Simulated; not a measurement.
The curium ion Cm2+, configuration [Rn] 5f8 (the NIST ground configuration).

Calculated with a radial shooting solver on a logarithmic mesh with Libxc functionals: scalar-relativistic Kohn-Sham, OLYP, spin-unpolarised, spherical densities, finite nucleus; Fermi nuclear charge, rms radius 5.8153 fm.

Energy parts (hartree):
total: -31208.6166
kinetic: 37341.0486
electron-nucleus: -79539.7220
Hartree: 11509.9615
exchange-correlation: -519.9047

Orbitals (lengths in bohr, moments of r in powers of bohr; <r^-3> diverges for s and p1/2; r(max) is where P^2 peaks; r(90%) holds 90 % of the orbital's charge):
| orbital | occ. | eigenvalue (hartree) | <1/r> | r(90%) | r(max) | <r^-3> |
|---|---|---|---|---|---|---|
| 1s | 2 | -4729.562 | 132.6 | 0.0238 | 0.007511 | - |
| 2s | 2 | -899.8778 | 31.29 | 0.0841 | 0.04520 | - |
| 2p | 6 | -736.6314 | 25.51 | 0.0830 | 0.03909 | 57030 |
| 3s | 2 | -230.7520 | 11.49 | 0.204 | 0.1283 | - |
| 3p | 6 | -185.8703 | 9.880 | 0.215 | 0.1321 | 14070 |
| 3d | 10 | -149.3720 | 9.121 | 0.203 | 0.1081 | 1503 |
| 4s | 2 | -60.60785 | 5.032 | 0.427 | 0.2849 | - |
| 4p | 6 | -45.95975 | 4.378 | 0.467 | 0.3065 | 3788 |
| 4d | 10 | -32.07483 | 3.955 | 0.494 | 0.3091 | 372.2 |
| 4f | 14 | -17.67173 | 3.617 | 0.504 | 0.2659 | 84.80 |
| 5s | 2 | -14.06573 | 2.304 | 0.864 | 0.5849 | - |
| 5p | 6 | -9.43463 | 1.974 | 0.984 | 0.6520 | 942.1 |
| 5d | 10 | -4.79366 | 1.650 | 1.17 | 0.7311 | 76.63 |
| 5f | 8 | -0.62475 | 1.068 | 2.05 | 0.9230 | 8.155 |
| 6s | 2 | -2.44510 | 0.9753 | 1.93 | 1.238 | - |
| 6p | 6 | -1.36633 | 0.7615 | 2.45 | 1.496 | 143.7 |
| 6d | 0 | -0.48307 | 0.4509 | 4.31 | 2.191 | 4.800 |
| 7s | 0 | -0.55879 | 0.3555 | 4.95 | 3.180 | - |
| 7p | 0 | -0.38426 | 0.2803 | 6.17 | 4.041 | 17.62 |

The highest occupied level is 5f at -17.000 eV. Summed over all electrons, <r^2> = 55.15 bohr^2, which gives a Langevin (diamagnetic) susceptibility term of -43.7 x 10^-6 cm^3/mol.

Run on one thread of a shared host, so times are rough (Arm Neoverse N1): 0.26 s of CPU time, 0.26 s wall, 16 iterations on 2338 mesh points.
